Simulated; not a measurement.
Results of a calculation; reference values are marked as such.
Kinetic energies: the exact non-interacting value of the Kohn-Sham orbitals and orbital-free approximations, in hartree. Species: Cu [Ar] 3d10 4s1; No2+ [Rn] 5f14; Al3+ [Ne]. Level of theory: non-relativistic Kohn-Sham, PBE, spin-polarised, spherical densities, point nucleus (a radial shooting solver on a logarithmic mesh with Libxc functionals). Every spin shell is full or empty, so the densities are truly spherical. Functionals are evaluated on that one density, not self-consistently.

\begin{tabular}{lrrr}
functional & Cu & No2+ & Al3+ \\ \hline
exact & 1639.11 & 32788.0 & 239.918 \\
Thomas-Fermi & 1533.3 & 31393 & 221.49 \\
von Weizsacker & 818.53 & 10692 & 156.72 \\
TF + vW & 2351.9 & 42084 & 378.21 \\
TF + vW/9 & 1624.3 & 32581 & 238.90 \\
LC94 & 1636.8 & 32801 & 240.38 \\
Perdew 92 & 1624.4 & 32583 & 238.93 \\
Thakkar & 1629.7 & 32514 & 240.06 \\
PG1 & 1946.1 & 36494 & 306.18 \\
DePristo-Kress & 1635.5 & 32724 & 240.22 \\
Ernzerhof & 1630.7 & 32641 & 240.90 \\
\end{tabular}

Time and hardware: 3 timed runs behind this took 0.16 to 0.38 s of wall time each, on one thread (processor not recorded).
